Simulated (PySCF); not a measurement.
**Partial charges of Nb(NMe)(OH)3**

Compound: Nb(NMe)(OH)3, CH6NNbO3 (singlet state).
Geometry (PBE0-D3(BJ)/def2-SVP, Å), atoms numbered from 1 in this order:
```xyz
12
CH6NNbO3 angstrom
Nb     0.0396   -0.0050   -0.9940
N      0.0000   -0.0024    0.7534
C      0.0170    0.0028    2.1698
H      0.6589   -0.8039    2.5663
H      0.4094    0.9576    2.5629
H     -0.9943   -0.1403    2.5919
O      1.8712    0.3404   -1.4645
H      2.1922    0.4042   -2.3702
O     -1.1116    1.3548   -1.6690
H     -1.6508    2.0286   -1.2472
O     -0.5406   -1.6994   -1.6444
H     -0.7755   -2.5203   -1.2042
```

Density: PBE0/pcSseg-1 (def2-TZVP on Nb) (PySCF); schemes: Mulliken and ESP-fitted. Geometry: PBE0-D3(BJ)/def2-SVP; no solvent, vibrations or thermal averaging. Atoms past krypton carry effective core potentials; spin–orbit coupling is left out.

**Question.** Give the atomic charges in each scheme.

**Answer.** In e:

| atom | environment | Mulliken | ESP-fitted |
| --- | --- | --- | --- |
| Nb1 | niobium bonded to N and 3 O | +1.444 | +1.431 |
| N2 | nitrogen bonded to C and Nb | -0.679 | -0.558 |
| C3 | carbon bonded to N and 3 H | -0.082 | -0.153 |
| H4 | hydrogen on C3 | +0.122 | +0.114 |
| H5 | hydrogen on C3 | +0.122 | +0.115 |
| H6 | hydrogen on C3 | +0.117 | +0.082 |
| O7 | oxygen bonded to Nb and H | -0.612 | -0.809 |
| H8 | hydrogen on O7 | +0.255 | +0.452 |
| O9 | oxygen bonded to Nb and H | -0.606 | -0.741 |
| H10 | hydrogen on O9 | +0.263 | +0.403 |
| O11 | oxygen bonded to Nb and H | -0.606 | -0.739 |
| H12 | hydrogen on O11 | +0.263 | +0.402 |

Mean size of the charges over all atoms: ESP-fitted 0.500 e, Mulliken 0.431 e. Each set sums to the total charge, 0, to within 0.001 e. The Mulliken scheme gives each basis function's population to the atom it is centred on and halves the overlap population of two atoms between them. The ESP scheme fits charges at the nuclei, held to the total charge, to the electrostatic potential on points at 1.4 to 2.0 times the van der Waals radii.

Lowest charge. The schemes don't all agree: Mulliken N2 (-0.679); ESP-fitted O7 (-0.809).

Highest charge. All schemes agree: Mulliken Nb1 (+1.444); ESP-fitted Nb1 (+1.431).

**Question.** Sum the charges by element, for elements with more than one atom.

**Answer.** 
```csv
element,atoms,Mulliken,ESP-fitted
H,6,+1.142,+1.569
O,3,-1.824,-2.289
```

**Question.** How many electrons does the Mulliken scheme count on C3?

**Answer.** Z − q = 6 − (-0.082) = 6.082.

The run behind these numbers computed NMR shieldings as well. On one thread, Arm Neoverse V1 (aarch64) (shared host), this took 28 s wall (with the writing of density and orbital grids) and 0.91 GiB of memory at its peak.
